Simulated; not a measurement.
Species: Sc V. Configuration: [Ne] 3s1.75 3p5.25 (fractional occupations, a model configuration).

All-electron calculation, scalar-relativistic Kohn-Sham, PBE, spin-polarised, spherical densities, finite nucleus; open shells are filled with parallel spins first; Fermi nuclear charge, rms radius 3.5459 fm. Program: a radial shooting solver on a logarithmic mesh with Libxc functionals.

Energy parts (eV):
part                      energy
total                 -20667.390
kinetic                20827.659
electron-nucleus      -48182.069
Hartree                 7703.363
exchange-correlation   -1016.343

Orbitals (lengths in bohr, moments of r in powers of bohr):
orbital  occ.  eigenvalue (eV)      <r>
1s up       1        -4454.496  0.07304
1s down     1        -4454.118  0.07304
2s up       1        -530.9578   0.3432
2s down     1        -530.6347   0.3431
2p up       3        -445.0385   0.3073
2p down     3        -444.6077   0.3073
3s up       1        -106.5441    1.030
3s down  0.75        -104.9067    1.033
3p up       3         -84.2233    1.087
3p down  2.25         -82.6663    1.092
3d up       0         -50.7228    1.211
3d down     0         -49.4088    1.223
4s up       0         -36.0331    2.463
4s down     0         -35.6340    2.480

The highest occupied level is 3p down at -82.666 eV. The spin density at the nucleus is 10.50 e/bohr^3 (1s -0.16, 2s 0.12, 3s 10.54). Summed over all electrons, <r^2> = 10.36 bohr^2, which gives a Langevin (diamagnetic) susceptibility term of -8.2 x 10^-6 cm^3/mol. The electron density at the nucleus is 7291 e/bohr^3 (large components only).

Timing: the calculation behind this took 0.11 s (wall time) on one thread (processor not recorded).
